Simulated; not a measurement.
Reactions of `[CH3][GeH]([NH2])[OH]`.

Program: an electronic-structure code. Geometries: PBE0-D4/def2-TZVP. ΔE: electronic, gas phase. CCSD(T)/CBS adds triple-zeta CCSD(T) − MP2 to the extrapolated MP2 energy (def2 sets, frozen cores). This one scheme is used for every species. Double bonds are as drawn, so ΔE can hold a change between cis and trans. DFT in def2-TZVPP. B3LYP here is the variant with VWN-RPA as its local correlation; programs differ in this. For Ge, Se outer-core shells are correlated without core-valence functions, which leaves a few kJ/mol of doubt a bond. Scalar relativity is left out up to krypton. Each species was taken in one conformer, which may not be the lowest.

| reaction | r2SCAN-D4 (eV) | CCSD/CBS(def2) (eV) | ωB97X-V (eV) | B3LYP-D4 (eV) | CCSD(T)/CBS(def2) (eV) |
| --- | --- | --- | --- | --- | --- |
| `[CH3][GeH]([NH2])[OH]` → `OC[NH][GeH3]` | 1.82 | 1.88 | 1.75 | 1.75 | 1.88 |
| `[CH3][GeH]([NH2])[OH]` + `BO` → `[CH3][GeH]([OH])[BH]O` + NH₃ | 0.36 | 0.41 | 0.41 | 0.38 | 0.39 |
| `[CH3][GeH]([NH2])[OH]` + `Cl[SiH]1CN1` → `[CH3][GeH]([NH2])[Cl]` + `O[SiH]1CN1` | -0.62 | -0.62 | -0.61 | -0.64 | -0.60 |
| `[CH3][GeH]([NH2])[OH]` → `[NH2][GeH]` + CH₃OH | 2.30 | 2.25 | 2.28 | 1.99 | 2.27 |
| `[CH3][GeH]([NH2])[OH]` + `C/C(S)=C\[SeH]` → `[CH3][GeH]([OH])[SeH]` + `C/C(S)=C/N` | -0.68 | -0.55 | -0.64 | -0.67 | -0.53 |
| `[CH3][GeH]([NH2])[OH]` + H₂Se → `[CH3][GeH]([OH])[SeH]` + NH₃ | -0.61 | -0.56 | -0.54 | -0.60 | -0.57 |
| `[CH3][GeH]([NH2])[OH]` → `N[CH](O)[GeH3]` | 2.29 | 2.39 | 2.27 | 2.25 | 2.38 |
| `[CH3][GeH]([NH2])[OH]` + BH₃ → `[BH2][GeH]([CH3])[NH2]` + H₂O | 0.60 | 0.58 | 0.65 | 0.61 | 0.56 |
| `[CH3][GeH]([NH2])[OH]` + `S[CH]1[CH2][GeH2]1` → `[NH2][GeH]([OH])[SH]` + `C[CH]1[CH2][GeH2]1` | -0.73 | -0.67 | -0.68 | -0.70 | -0.66 |
| `[CH3][GeH]([NH2])[OH]` + `CCl` → `[NH2][GeH]([OH])[CH2]Cl` + CH₄ | -0.01 | 0.01 | 0.01 | -0.01 | 0.00 |

Largest T1 diagnostic: 0.015, for `[NH2][GeH]`.

Wall times of runs on species here (3 to 12 atoms): PBE0-D4/def2-TZVPP single point (24 runs), 0.2 to 7 s each on 2 to 4 threads; r2SCAN-D4/def2-TZVPP single point (24 runs), 0.45 to 9 s each on 2 to 4 threads; PBE0-D4/def2-TZVP vibrational analysis (15 runs), 0.8 s to 2.5 min each on 2 to 4 threads; CCSD(T)/def2-TZVPP single point (24 runs), 0.3 s to 5.4 min each on 2 to 4 threads, plus one NVIDIA H100 GPU for one of the runs. They ran on various AMD EPYC, Arm Neoverse and Intel Xeon processors (where recorded). Some hosts and some GPUs were shared, so the times are rough. The program was a development build.
